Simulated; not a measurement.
Reactions of CH$_{6}$AlNO$_{2}$Si (`O[Si]1([O][AlH2])CN1`).

Isolated molecules relaxed with PBE0-D4/def2-TZVP; ΔE leaves out vibrations. CCSD(T)/CBS is the MP2 limit (def2-TZVPP, def2-QZVPP) plus CCSD(T) − MP2 in def2-TZVPP, frozen cores. This one scheme is used for every species, atoms too. DFT in def2-TZVPP. Open shells (•) are unrestricted, without spin–orbit coupling. Spin–orbit coupling would lower the free atoms: a little for Al, C, O, Si. For Se outer-core shells are correlated without core-valence functions, so the limit isn't a true one: a few kJ/mol of doubt a bond, and 10 to 20 or more in all where bonds break to atoms. Scalar relativity is left out up to krypton. One conformer a species, not always the lowest.

```json
{"reaction": "`O[Si]1([O][AlH2])CN1` + H₂Se → `O[Si]1([SeH])CN1` + `[OH][AlH2]`", "CCSD(T)/CBS(def2) (kcal/mol)": "15.4"}
{"reaction": "`O[Si]1([O][AlH2])CN1` + NH₃ → `N[Si]1(O)CN1` + `[OH][AlH2]`", "CCSD(T)/CBS(def2) (kcal/mol)": "15.8"}
{"reaction": "`O[Si]1([O][AlH2])CN1` + BH₃ → `B[Si]1(O)CN1` + `[OH][AlH2]`", "CCSD(T)/CBS(def2) (kcal/mol)": "?"}
{"reaction": "`O[Si]1([O][AlH2])CN1` + H₂ → `O[SiH]1CN1` + `[OH][AlH2]`", "CCSD(T)/CBS(def2) (kcal/mol)": "25.4"}
{"reaction": "`O[Si]1([O][AlH2])CN1` → Al• + C• + 6 H• + N• + 2 O• + Si•", "CCSD(T)/CBS(def2) (kcal/mol)": "1072.9"}
{"reaction": "`O[Si]1([O][AlH2])CN1` + HCl → `O[Si]1(Cl)CN1` + `[OH][AlH2]`", "CCSD(T)/CBS(def2) (kcal/mol)": "?"}
```

**Question.** Fill in the missing values. (Best estimate.)

**Answer.** Computed: `O[Si]1([O][AlH2])CN1` + BH₃ → `B[Si]1(O)CN1` + `[OH][AlH2]`: +35.0 kcal/mol; `O[Si]1([O][AlH2])CN1` + HCl → `O[Si]1(Cl)CN1` + `[OH][AlH2]`: +7.2 kcal/mol.

Largest T1 diagnostic: 0.018, for Al•.

Wall-clock times of runs on species here (2 to 12 atoms): PBE0-D4/def2-TZVPP single point (12 runs), 0.05 to 4.4 s each on 2 to 4 threads; CCSD(T)/def2-QZVPP single point (6 runs), 0.15 to 30 s each on 2 threads; PBE0-D4/def2-TZVP relaxation (12 runs), 0.15 s to 2.9 min each on 2 to 4 threads; CCSD(T)/def2-TZVPP single point (12 runs), 0.1 s to 4.5 min each on 2 to 4 threads. They ran on various AMD EPYC, Arm Neoverse and Intel Xeon processors (where recorded). Some hosts were shared, and the program was a development build.
